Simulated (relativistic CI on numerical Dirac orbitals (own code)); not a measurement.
# Radial parameters of Ts XLVII

Calculated at this level of theory: Dirac-Coulomb-Breit CI, KLI orbitals optimised for each configuration, QED by a radiative potential, unscaled Slater integrals (own radial code, finite nucleus).

Slater integrals F^k, G^k are unscaled and averaged over j, outside the closed core [Kr] 4d10 4f14; ζ comes from projecting the Hamiltonian with its Breit term on Σ l·s of the shell.

- 5s2 5p6 5d3: F^2(5d,5d) = 214850, F^4(5d,5d) = 149110, ζ(5d) = 171760 cm⁻¹; <r>(5d) = 0.4778, <r^2>(5d) = 0.2573 (bohr units).
- 5s2 5p6 5d2 5f: F^2(5d,5d) = 214820, F^4(5d,5d) = 149080, ζ(5d) = 171970, F^2(5d,5f) = 208800, F^4(5d,5f) = 143470, G^1(5d,5f) = 254470, G^3(5d,5f) = 165660, G^5(5d,5f) = 122210, ζ(5f) = 33665 cm⁻¹; <r>(5d) = 0.4778, <r^2>(5d) = 0.2574, <r>(5f) = 0.4917, <r^2>(5f) = 0.2744 (bohr units).
- 5s2 5p5 5d4: ζ(5p) = 1.8574e+06, F^2(5d,5d) = 214930, F^4(5d,5d) = 149160, F^2(5p,5d) = 220060, G^1(5p,5d) = 265490, G^3(5p,5d) = 170530, ζ(5d) = 172390 cm⁻¹; <r>(5p) = 0.4406, <r^2>(5p) = 0.2186, <r>(5d) = 0.4776, <r^2>(5d) = 0.2571 (bohr units).

Q: Give the Racah parameters of the d shell in 5s2 5p6 5d3.

A: B = F²/49 − 5F⁴/441 = 2694 cm⁻¹ and C = 35F⁴/441 = 11834 cm⁻¹.

Averages of the first 10 configurations, taken without configuration mixing, which lowers the lowest level and can move excited configurations by several eV; other configurations of the list can lie among them:

```csv
Configuration,Parity,States,Average energy above the lowest level (eV)
5s2 5p6 5d3,even,120,98.2
5s2 5p6 5d2 5f,odd,630,363.7
5s2 5p5 5d4,odd,1260,436.4
5s2 5p6 5d2 5g,even,810,604.7
5s2 5p6 5d2 6s,even,90,446.9
5s 5p6 5d4,even,420,799.8
5s2 5p6 5d 5f 6s,odd,280,713.7
5s2 5p6 5d2 6p,odd,270,613.6
5s2 5p6 5d 5f 5g,odd,2520,870.6
5s 5p6 5d3 5f,odd,3360,1063.8
```

The calculation behind this took 3.3 s (wall time) on one thread of Arm Neoverse V1. The host was shared with other jobs.
